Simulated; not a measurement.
Reactions of `NC1=CN1`.

Calculated with an electronic-structure code (gas phase, PBE0-D4/def2-TZVP geometries, no zero-point term in ΔE). CCSD(T)/CBS is the MP2 limit (def2-TZVPP, def2-QZVPP) plus CCSD(T) − MP2 in def2-TZVPP, frozen cores. This one scheme is used for every species, atoms too. Open shells (•) are unrestricted, without spin–orbit coupling. Spin–orbit coupling would lower the free atoms: a little for C. One conformer a species, not always the lowest.

| reaction | CCSD(T)/CBS(def2) (kJ/mol) |
| --- | --- |
| `NC1=CN1` → `NC#CN` | -125 |
| `NC1=CN1` → 2 C• + 4 H• + 2 N• | 2970 |
| `NC1=CN1` + H–F → `FC1=CN1` + NH₃ | 67 |
| `NC1=CN1` + `[SiH3]S` → `[SiH3]SC1=CN1` + NH₃ | ? |

Question: Fill in the missing values. (Best estimate.)

Answer: Computed: `NC1=CN1` + `[SiH3]S` → `[SiH3]SC1=CN1` + NH₃: -9.7 kJ/mol.

Largest T1 diagnostic: 0.015, for `NC1=CN1`.

Wall-clock times of runs on species here: PBE0-D4/def2-TZVP vibrational analysis (6 runs), 1.2 to 77 s each. They ran on 2 threads of various AMD EPYC and Arm Neoverse processors (where recorded). Some shared hosts; development build.
